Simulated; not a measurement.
The numbers below are computed, except where a source is named.
All-electron atom: Db V in [Rn] 5f14 6d1.

Code: a radial shooting solver on a logarithmic mesh with Libxc functionals. Model: non-relativistic Kohn-Sham, r2SCAN, spin-polarised, spherical densities, point nucleus; open shells are filled with parallel spins first (spin-orbit coupling, left out, can overturn this in heavy ions); meta-GGA in the generalised Kohn-Sham scheme; relativity is left out, which matters for an element this heavy.

Energy parts (eV):
part                       energy
total                  -955889.47
kinetic                 955724.02
electron-nucleus      -2264111.46
Hartree                 367216.38
exchange-correlation    -14718.41

Orbitals (lengths in bohr, moments of r in powers of bohr; r(90%) holds 90 % of the orbital's charge):
\begin{tabular}{lrrrr}
orbital & occ. & eigenvalue (eV) & r(90%) & <1/r> \\ \hline
1s up & 1 & -132340.6 & 0.0256 & 104.4 \\
1s down & 1 & -132340.6 & 0.0256 & 104.4 \\
2s up & 1 & -23643.60 & 0.0917 & 24.92 \\
2s down & 1 & -23643.54 & 0.0917 & 24.92 \\
2p up & 3 & -22970.64 & 0.0813 & 24.96 \\
2p down & 3 & -22970.60 & 0.0813 & 24.96 \\
3s up & 1 & -6261.784 & 0.215 & 9.937 \\
3s down & 1 & -6261.779 & 0.215 & 9.937 \\
3p up & 3 & -5923.561 & 0.207 & 9.902 \\
3p down & 3 & -5923.556 & 0.207 & 9.902 \\
3d up & 5 & -5292.101 & 0.185 & 9.862 \\
3d down & 5 & -5292.076 & 0.185 & 9.862 \\
4s up & 1 & -1726.170 & 0.436 & 4.631 \\
4s down & 1 & -1726.159 & 0.436 & 4.631 \\
4p up & 3 & -1561.986 & 0.437 & 4.557 \\
4p down & 3 & -1561.970 & 0.437 & 4.557 \\
4d up & 5 & -1254.420 & 0.436 & 4.420 \\
4d down & 5 & -1254.391 & 0.436 & 4.420 \\
4f up & 7 & -823.9738 & 0.421 & 4.224 \\
4f down & 7 & -823.9450 & 0.421 & 4.224 \\
5s up & 1 & -422.4409 & 0.862 & 2.224 \\
5s down & 1 & -422.3880 & 0.862 & 2.224 \\
5p up & 3 & -353.0597 & 0.895 & 2.138 \\
5p down & 3 & -353.0113 & 0.895 & 2.137 \\
5d up & 5 & -228.5891 & 0.982 & 1.949 \\
5d down & 5 & -228.5406 & 0.982 & 1.949 \\
5f up & 7 & -76.1592 & 1.29 & 1.544 \\
5f down & 7 & -76.0179 & 1.29 & 1.547 \\
6s up & 1 & -92.0811 & 1.91 & 0.9513 \\
6s down & 1 & -91.4546 & 1.91 & 0.9557 \\
6p up & 3 & -71.4357 & 2.11 & 0.8611 \\
6p down & 3 & -70.6308 & 2.10 & 0.8667 \\
6d up & 1 & -40.0027 & 2.76 & 0.6649 \\
6d down & 0 & -38.7047 & 2.74 & 0.6731 \\
\end{tabular}

The highest occupied level is 6d up at -40.003 eV. Spin moment in Bohr magnetons: 1. The density falls to 0.001 e/bohr^3 at r = 3.26 bohr. The spin density at the nucleus is -1.629 e/bohr^3 (1s 0.006, 2s -0.068, 3s -0.076, 4s 0.055, 5s 0.275, 6s -1.822).

Cost: the calculation behind this took 5.6 s of wall time on one thread (processor not recorded).
